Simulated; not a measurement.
Nd2+, configuration [Kr] 4d10 4f4.5 5s1.5 5p6 (fractional occupations, a model configuration). Calculated with a radial shooting solver on a logarithmic mesh with Libxc functionals: scalar-relativistic Kohn-Sham, BLYP, spin-polarised, spherical densities, finite nucleus; open shells are filled with parallel spins first (spin-orbit coupling, left out, can overturn this in heavy ions); Fermi nuclear charge, rms radius 4.9123 fm.

Normalised radial functions P(r) = r R(r), r in bohr:

| r | 5p down | 4f up |
|---|---|---|
| 0.003885 | 0.0076 | 0.0000 |
| 0.005936 | 0.0156 | 0.0000 |
| 0.008998 | 0.0309 | 0.0000 |
| 0.01375 | 0.0592 | 0.0001 |
| 0.02084 | 0.1041 | 0.0003 |
| 0.03185 | 0.1628 | 0.0012 |
| 0.04828 | 0.2016 | 0.0051 |
| 0.07378 | 0.1483 | 0.0198 |
| 0.1118 | -0.0529 | 0.0660 |
| 0.1709 | -0.2771 | 0.1886 |
| 0.2591 | -0.1624 | 0.4248 |
| 0.3958 | 0.3090 | 0.7407 |
| 0.6001 | 0.3643 | 0.9417 |
| 0.9169 | -0.3279 | 0.8759 |
| 1.39 | -0.8579 | 0.6264 |
| 2.124 | -0.6645 | 0.3459 |
| 3.22 | -0.2316 | 0.1455 |
| 4.92 | -0.0294 | 0.0377 |

5p down: eigenvalue -33.547 eV, 3 radial nodes at r = 0.102, 0.303, 0.772 bohr, <r> = 1.74 bohr, 90 % of the charge inside 2.56 bohr. 4f up: eigenvalue -14.732 eV, 0 radial nodes, <r> = 1.10 bohr, 90 % of the charge inside 1.95 bohr.

Time and hardware: the run behind this needed 0.24 s on one thread (processor not recorded).
